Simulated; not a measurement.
Question: The mean radii <r> (bohr) of the occupied orbitals of an atom or ion are listed with their occupations. Calculated with a radial shooting solver on a logarithmic mesh with Libxc functionals: Dirac Kohn-Sham, PBE, spin-unpolarised, spherical densities, point nucleus.

| orbital | occ. | <r> |
|---|---|---|
| 1s1/2 | 2 | 0.01408 |
| 2s1/2 | 2 | 0.05841 |
| 2p1/2 | 2 | 0.04745 |
| 2p3/2 | 4 | 0.05741 |
| 3s1/2 | 2 | 0.1520 |
| 3p1/2 | 2 | 0.1430 |
| 3p3/2 | 4 | 0.1610 |
| 3d3/2 | 4 | 0.1390 |
| 3d5/2 | 6 | 0.1443 |
| 4s1/2 | 2 | 0.3314 |
| 4p1/2 | 2 | 0.3302 |
| 4p3/2 | 4 | 0.3662 |
| 4d3/2 | 4 | 0.3642 |
| 4d5/2 | 6 | 0.3751 |
| 4f5/2 | 6 | 0.3673 |
| 4f7/2 | 8 | 0.3728 |
| 5s1/2 | 2 | 0.6965 |
| 5p1/2 | 2 | 0.7266 |
| 5p3/2 | 4 | 0.8039 |
| 5d3/2 | 4 | 0.9015 |
| 5d5/2 | 6 | 0.9276 |
| 6s1/2 | 2 | 1.442 |
| 6p1/2 | 0.666667 | 1.557 |
| 6p3/2 | 1.33333 | 1.699 |

Name the element and its charge. Open shells, if any, are shared by 2j + 1.

Answer: Z = 90, thorium, charge +8: Th8+ in [Hg] 6p2. The 1s radius gives Z: for a bare nucleus <r> = (2 gamma + 1)/(2Z) with gamma = sqrt(1 - (Z/c)^2), 0.01393 bohr for Z = 90, and screening makes it slightly larger (0.01408 here). The occupations add up to 82, and the charge is Z minus that.

The calculation behind this took 0.21 s (wall time) on one thread (processor not recorded).
